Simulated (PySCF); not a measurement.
# Ionisation energy of Po by level of theory

Po [Xe] 4f14 5d10 6s2 6p4 (3P) → Po⁺ [Xe] 4f14 5d10 6s2 6p3 (4S), as a difference of total energies. Computed with PySCF 2.14 in aug-cc-pVTZ-PP with one added diffuse shell each of d, f type with ECP60MDF (6s5p5d3f, 67 functions), with scalar relativity through the core potential. Correlated levels: valence: 5s2 5p6 5d10 frozen. The calculations carry no spin-orbit coupling.

```csv
method,ionisation energy (eV)
UHF,7.266
LDA,8.602
PBE,8.303
PBE0,8.284
r2SCAN,8.249
PW91,8.366
wB97M-V,8.331
B97-3,8.294
BHandHLYP,8.316
MP2 (valence),7.900
SCS-MP2 (valence),7.956
```

**Question.** How much does correlation contribute at MP2 (valence)?

**Answer.** 7.900 − (7.266) = 0.634 eV, measured against UHF.

Spin-orbit coupling is strong in these open shells (close to jj coupling). The scalar numbers leave it out and a first-order estimate fails, so it can dominate the gap to the real levels.

Errors of the correlated levels include the incompleteness of this basis and the frozen core.

For comparison: 8.418 eV (measured; NIST Atomic Spectra Database, ionization energies).
